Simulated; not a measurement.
def2 core potentials replace the inner electrons of Sn.

**football cage [(HSn)11(n-butylSn)O14(OH)6]2+, six-coordinate site (charge 2, multiplicity 1)**

Computed with PBE0-D3(BJ)/def2-SVP // PBE-D3(BJ)/def2-SVP.

The HOMO is -12.56 eV and the LUMO comes out as -7.40 eV. The HOMO–LUMO gap comes out as 5.16 eV and the vertical electron affinity (Delta-SCF) is 6.38 eV. The total energy is -115420.26 eV.

```xyz
62

Sn     2.3293    -0.1028    -1.3995
Sn     0.7590     2.7361    -0.9107
Sn    -2.5088     2.7855    -1.2829
Sn    -4.1751    -0.0171    -0.8605
Sn    -2.5923    -2.8552    -1.3567
Sn     0.6770    -2.9104    -0.9735
O      1.7091     1.2231     0.1521
O     -0.9911     2.8272     0.2196
O     -3.3072     1.5234     0.2409
O     -3.3555    -1.6092     0.2015
O     -1.0822    -2.9708     0.1417
O      1.6662    -1.4412     0.1142
Sn     1.1169    -0.1310     1.7534
Sn    -1.8200     1.6194     1.8017
Sn    -1.8667    -1.7877     1.7557
O     -0.8656    -0.0866     0.9538
O      0.0729     1.4781     2.8079
O     -2.6790    -0.0835     2.8130
O      0.0826    -1.8253     2.6749
O      1.5215     1.4936    -2.4714
O     -0.7575     2.8507    -2.4088
O     -3.5052     1.3197    -2.3820
O     -3.5460    -1.3338    -2.4167
O     -0.8399    -2.9449    -2.4802
O      1.4758    -1.6511    -2.5075
Sn     0.0388     1.6660    -4.0213
Sn    -2.9394     0.0037    -3.9911
Sn    -0.0091    -1.7444    -4.0602
O     -0.9577    -0.0341    -3.2103
O     -1.8973     1.6180    -4.9694
O     -1.9427    -1.6143    -5.0088
O      0.8639    -0.0385    -5.0527
H      4.0306    -0.1244    -1.5711
H      1.6232     4.2057    -0.7807
H     -3.3432     4.2733    -1.3875
H     -5.8754     0.0079    -0.6889
H     -3.4705    -4.3143    -1.4986
H      1.5006    -4.4049    -0.8804
H     -2.5270     2.8586     2.7582
H     -2.6134    -3.0125     2.7002
H      0.4781     2.1922     3.3364
H     -3.4846    -0.0759     3.3654
H      0.2218    -2.1082     3.5993
H      0.7499     2.9025    -4.9761
H     -4.3789     0.0374    -4.9252
H      0.6662    -2.9739    -5.0498
H     -2.2468     2.2330    -5.6423
H     -2.3132    -2.2088    -5.6890
H      1.5992    -0.0414    -5.6952
C      2.9359    -0.1386     2.9251
C      2.7032    -0.2891     4.4284
C      4.0066    -0.2166     5.2478
C      4.7141     1.1386     5.1965
H      3.5390    -0.9676     2.5018
H      3.4283     0.8178     2.6574
H      2.0031     0.4974     4.7895
H      2.2076    -1.2627     4.6358
H      3.7556    -0.4640     6.3008
H      4.6946    -1.0204     4.9049
H      5.6034     1.1449     5.8564
H      5.0712     1.3936     4.1774
H      4.0460     1.9577     5.5372
```
Charge +2, spin multiplicity 1.
